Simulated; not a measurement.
Born–Oppenheimer molecular dynamics of CH9GaOSi (13 atoms, charge 0, multiplicity 1). It starts at the highest image of a converged band. Of that band: Neighbouring images differ by up to 1.3 eV, so the band resolves the path poorly. A vibrational analysis at the climbing image gives one clearly imaginary mode, 1269i cm⁻¹: a first-order saddle point.

Theory: RKS PBE0-D4/def2-SVP.

| Item | Value |
| --- | --- |
| ensemble | NVE (velocity Verlet) |
| time step | 0.5 fs |
| steps asked | 200 |
| starting velocities drawn for | 100 K |
| seed | 8087 |

First frame:

```xyz
13
Properties=species:S:1:pos:R:3
Ga -1.439 -0.276 0.092
Si 0.786 -1.725 0.620
H -1.680 -0.489 -1.437
H -2.340 -0.548 1.332
H 0.365 0.031 0.566
O -0.234 1.217 0.414
C 0.280 1.955 -0.663
H 1.287 -1.961 2.008
H -0.209 -2.816 0.321
H 1.906 -1.891 -0.359
H 0.987 2.714 -0.292
H 0.817 1.313 -1.390
H -0.525 2.475 -1.211
```

Question: What does the run give?

Answer: All steps were run.

- steps done: 200
- time covered: 100 fs
- mean temperature over the second half: 479 K
- spread of the potential energy over the second half: 9.0 meV per atom
- mean potential energy of the second half above the start: -41.5 meV per atom

The conserved energy stayed within 0.26 meV per atom of its start (net change 0.031 meV per atom), so the integration is sound. The kinetic energy rose, since the run started high on the potential surface and went downhill. It ends in pieces (CH4O + GaH5Si), so much of that is their flight and rotation, not heat. A run of 0.1 ps of so small a system gives no equilibrium averages. The orbitals stay closed-shell, which can raise the energy where a bond breaks towards radicals; this wasn't checked here.

Question: What happens to the structure?

Answer: Between its relaxed ends the band would form Si2–H5 and break Ga1–Si2, H5–O6. These pairs go: Si2–H5 1.81 → 4.41 Å, Ga1–Si2 2.71 → 2.50 Å, H5–O6 1.34 → 1.03 Å. In the last frame they stand as before the step (other bonds may differ from the relaxed reactants and products). Also parted: Ga1–H5 1.89 → 2.78 Å, Ga1–O6 1.95 → 2.48 Å. It ends as CH4O + GaH5Si. Pairs count as bonded within 1.25 times the sum of covalent radii (0.12 Å more for H–H). Another seed would give other details.

Question: How do temperature and energy run in time?

Answer: 
```tsv
time (fs)	T (K)	potential energy less start (eV)	conserved less start (meV/atom)
0	100	0.000	0.00
3	66	0.048	0.04
6	48	0.074	0.03
9	62	0.055	0.05
12	171	-0.101	0.02
15	240	-0.199	0.03
18	372	-0.389	-0.12
21	355	-0.362	0.08
24	530	-0.614	-0.16
27	635	-0.763	-0.23
30	581	-0.682	0.11
33	733	-0.902	-0.16
36	814	-1.019	-0.25
39	710	-0.867	0.07
42	698	-0.851	-0.08
45	649	-0.783	-0.20
48	500	-0.568	0.06
51	461	-0.511	0.11
54	494	-0.562	-0.13
57	415	-0.448	-0.02
60	333	-0.329	0.21
63	379	-0.397	-0.03
66	428	-0.468	-0.10
69	422	-0.456	0.15
72	505	-0.576	0.02
75	624	-0.748	-0.18
78	589	-0.695	0.00
81	520	-0.597	0.07
84	601	-0.716	-0.23
87	547	-0.638	-0.11
90	465	-0.518	0.09
93	535	-0.622	-0.26
96	447	-0.496	-0.18
99	336	-0.334	0.10
```

Run time: 11 min on 4 threads of Arm Neoverse N1 (shared host), peak memory 0.32 GiB.
